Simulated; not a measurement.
Harmonic frequencies (cm⁻¹) at PBE0-D4/def2-TZVP from the program: 137, 209, 334, 397, 470, 487, 639, 647, 676, 740, 770, 907, 959, 996, 2156, 2207, 2218, 3642.

(1) Which molecule is it?
A. `[Cl][SnH]1[CH2]B[O]1`
B. `[F][GeH]1[NH][SiH2]1`
C. `C[O][GaH][SeH]`
D. `B1OC[Te]1`

Answers

(1) B.

Wall-clock times of runs on species here: PBE0-D4/def2-TZVP vibrational analysis (4 runs), 54 s to 4.1 min each. They ran on 2 to 4 threads of various Arm Neoverse and Intel Xeon processors (where recorded). Some shared hosts; development build.
